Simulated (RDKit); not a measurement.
RDKit input (UFF):

```python
from rdkit import Chem
from rdkit.Chem import AllChem, rdDetermineBonds

mol = Chem.MolFromXYZFile('mol.xyz')
rdDetermineBonds.DetermineBonds(mol, charge=1)
print('SMILES', Chem.MolToSmiles(Chem.RemoveHs(mol)))
ff = AllChem.UFFGetMoleculeForceField(mol)
e0 = ff.CalcEnergy()
flag = ff.Minimize(maxIts=5000, forceTol=1e-5)
print(f'energy {e0:.4f} -> {ff.CalcEnergy():.4f} kcal/mol, converged: {flag == 0}')
print(Chem.MolToXYZBlock(mol))
```
mol.xyz:
```
7

N      0.31261500     1.25451100    -0.39641500
H      0.18725900     0.25330700    -0.16296100
H     -0.50712000     1.58855500    -0.90975800
H      1.14800800     1.37990100    -0.97317100
F     -0.35123800    -1.28732500     0.42712000
H     -0.26783100    -2.21185700     0.50966500
H      0.41252300     1.79444500     0.46704500
```

Output:

```
SMILES F.[NH4+]
energy 2.6659 -> 0.6705 kcal/mol, converged: True
7

N      0.310657    1.254144   -0.395052
H      0.189084    0.243147   -0.162850
H     -0.525636    1.593662   -0.920555
H      1.164754    1.375888   -0.983702
F     -0.353635   -1.260756    0.424748
H     -0.265434   -2.238426    0.512037
H      0.414426    1.803878    0.486898
```

The dipole moment of an ion depends on the origin.

The geometry given is a B3LYP-D3(BJ)/def2-TZVP minimum.
